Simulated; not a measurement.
Charge is removed step by step from the 4p level of neutral radon, starting from [Rn]. Calculated with a radial shooting solver on a logarithmic mesh with Libxc functionals: scalar-relativistic Kohn-Sham, PBE, spin-unpolarised, spherical densities, finite nucleus; Fermi nuclear charge, rms radius 5.6915 fm. At the starting occupation the eigenvalue is -797.08 eV. Estimate the energy to remove one whole electron from this level, the eigenvalue at the end, and how far E(n) bends from a straight line.

Answer. Delta-SCF 812.26 eV; final eigenvalue -830.52 eV; the deviation from the straight line is -4.178 eV at 0.5 electron removed, the largest on the grid computed. Slater's transition state (half an electron removed) gives 813.53 eV. Integrating minus the eigenvalue over the occupation (Janak's theorem) gives 813.62 eV. In this scalar-relativistic scheme the density is built from large components alone, so the theorem holds only approximately. The mean slope of the eigenvalue, de/dn, is 33.4 eV per electron.

Timing: 11 timed runs behind this took 0.14 to 0.15 s of wall time each (median 0.14 s), on one thread (processor not recorded).
